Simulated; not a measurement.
Geometry optimisation, RKS PBE/cc-pVDZ.

input.yaml

```yaml
crystal:
  periodic: [false, false, false]
  atoms:
    - { symbol: C, position_ang: [-2.53671, -1.50754, -0.12224] }
    - { symbol: Si, position_ang: [-1.05012, -0.67894, -0.00288] }
    - { symbol: Al, position_ang: [1.0874, 0.22356, 0.55925] }
    - { symbol: O, position_ang: [1.69335, 1.42637, -0.3942] }
    - { symbol: H, position_ang: [-3.33688, -1.44903, -0.8407] }
    - { symbol: H, position_ang: [2.06939, -0.1266, 1.72682] }
    - { symbol: H, position_ang: [-0.0022, -0.82633, 0.8458] }
basis:
  gaussian: { orbitals: cc-pVDZ }
hamiltonian:
  xc: pbe
relax:
  f_tol: 0.02
  max_steps: 50
```

Command:

```bash
$ dft run input.yaml --threads 1 --pin off --max-ram 2048MiB --backend cpu --events-out ev --progress --plain --runs-dir out
```

**Question.** Where does it end, and by what steps?

**Answer.** It converged. After 23 steps the energy has fallen by 4.511 eV; O4 moved furthest, 1.87 Å. Parted: Si2–Al3, Si2–H7. Joined: Si2–O4.

| step | energy less start (eV) | largest force component (eV/Å) | accepted |
| --- | --- | --- | --- |
| 0 | 0.0000 | 4.408 | yes |
| 1 | -1.1853 | 2.522 | yes |
| 2 | -1.8947 | 1.500 | yes |
| 3 | -2.1834 | 1.270 | yes |
| 4 | -2.4210 | 0.971 | yes |
| 5 | -2.6973 | 0.742 | yes |
| 6 | -3.0404 | 0.931 | yes |
| 7 | -3.3925 | 0.780 | yes |
| 8 | -3.4817 | 2.399 | yes |
| 9 | -3.6489 | 0.554 | yes |
| 10 | -3.7147 | 0.525 | yes |
| 11 | -3.8365 | 0.415 | yes |
| 12 | -4.0372 | 0.758 | yes |
| 13 | -4.2156 | 0.937 | yes |
| 14 | -4.3647 | 0.644 | yes |
| 15 | -4.4646 | 0.281 | yes |
| 16 | -4.4725 | 0.674 | yes |
| 17 | -4.4688 | 0.652 | no |
| 18 | -4.4987 | 0.193 | yes |
| 19 | -4.5060 | 0.062 | yes |
| 20 | -4.5062 | 0.221 | yes |
| 21 | -4.5101 | 0.038 | yes |
| 22 | -4.5108 | 0.081 | yes |
| 23 | -4.5113 | 0.012 | yes |

```xyz
7
Properties=species:S:1:pos:R:3
C -2.540 -0.981 -0.717
Si -1.172 -0.003 -0.873
Al 1.319 -0.262 1.250
O 0.264 0.264 -0.067
H -3.443 -1.041 -1.352
H 2.661 0.585 1.397
H 0.836 -1.500 2.135
```

Whether the end is a true minimum wasn't checked by a vibrational analysis.

The run took 38 s on 1 thread of Intel(R) Xeon(R) 6975P-C (Granite Rapids), with other jobs on the host, peak memory 0.15 GiB.
